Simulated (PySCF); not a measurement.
This PySCF input asks for the NMR shieldings of `C[CH2][GeH2][S]C`, C₃H₁₀GeS; the geometry comes from GFN2-xTB.

```python
import basis_set_exchange as bse
import numpy as np
from pyscf import gto, dft
from pyscf.prop import nmr

atoms = """
C    -2.731852    0.066244   -0.307135
C    -1.586460   -0.440384    0.558171
Ge    0.198213    0.041408   -0.160175
S     1.795892   -0.930989    1.030756
C     3.254465   -0.314397    0.122732
H    -2.702104    1.150864   -0.388592
H    -3.691245   -0.219452    0.120832
H    -2.666198   -0.349476   -1.310579
H    -1.670841   -0.035109    1.568320
H    -1.636841   -1.527181    0.648297
H     0.438351    1.543412   -0.168711
H     0.367172   -0.372015   -1.613745
H     3.201254   -0.624631   -0.916917
H     3.305034    0.768137    0.194916
H     4.120748   -0.759752    0.599918
"""
names = dict.fromkeys(["C", "Ge", "S", "H"], "pcSseg-1")
basis = {el: gto.basis.parse(bse.get_basis(n, elements=[el], fmt="nwchem")) for el, n in names.items()}
mol = gto.M(atom=atoms, basis=basis, charge=0, verbose=0)
mf = dft.RKS(mol, xc="PBE0")
mf.grids.level = 2
mf.grids.alignment = dft.numint.BLKSIZE   # the property module wants whole blocks of grid points
mf.conv_tol = 1e-9
mf.kernel()

calc = nmr.RKS(mf)   # GIAO
C = mf.mo_coeff
Co = C[:, mf.mo_occ > 0]
resp = mf.gen_response(singlet=True, hermi=2)
def vind(x):   # induced exchange potential for any number of trial vectors
    d = np.einsum("pi,xij,qj->xpq", C, 2 * x.reshape(-1, C.shape[1], Co.shape[1]), Co, optimize=True)
    return np.einsum("xpq,pi,qj->xij", resp(d - d.transpose(0, 2, 1)), C, Co, optimize=True).ravel()
mo1, _ = nmr.rhf.solve_mo1(calc, with_cphf=vind)
sigma = calc.kernel(mo1)
for i, s in enumerate(sigma):   # ppm
    w = np.linalg.eigvalsh((s + s.T) / 2)
    print("%2d %-2s iso %8.1f  s11 %8.1f  s22 %8.1f  s33 %8.1f" % (i, mol.atom_pure_symbol(i), w.mean(), *w))
```

Question: Give the expected output.

Answer: 
```
 0 C  iso    175.3  s11    167.1  s22    169.6  s33    189.1
 1 C  iso    175.8  s11    163.4  s22    174.6  s33    189.3
 2 Ge iso   1385.2  s11   1285.9  s22   1310.9  s33   1558.8
 3 S  iso    716.4  s11    597.5  s22    637.9  s33    913.9
 4 C  iso    170.7  s11    159.8  s22    161.5  s33    190.7
 5 H  iso     30.6  s11     25.5  s22     29.3  s33     37.1
 6 H  iso     30.2  s11     24.9  s22     27.2  s33     38.5
 7 H  iso     30.6  s11     25.4  s22     29.3  s33     37.1
 8 H  iso     30.4  s11     24.5  s22     29.9  s33     36.8
 9 H  iso     30.4  s11     24.4  s22     30.3  s33     36.7
10 H  iso     27.0  s11     20.3  s22     22.9  s33     37.9
11 H  iso     27.1  s11     20.3  s22     23.1  s33     37.9
12 H  iso     29.7  s11     23.8  s22     27.9  s33     37.5
13 H  iso     29.7  s11     23.8  s22     27.7  s33     37.6
14 H  iso     29.6  s11     23.7  s22     26.4  s33     38.9
```

These numbers come from an equivalent density-fitted implementation of the same equations, which agrees with the script to about 0.01 ppm for H and up to a few tenths of a ppm for heavy atoms, so last digits may differ.

Relativistic effects, spin–orbit coupling among them, are left out; they matter for Ge and for the light atoms bonded to it.

Size and cost of the density-fitted run: 166 basis functions, 16 s wall time on 1 thread of an Intel Xeon 6975P-C, shared host; peak memory 0.71 GiB.
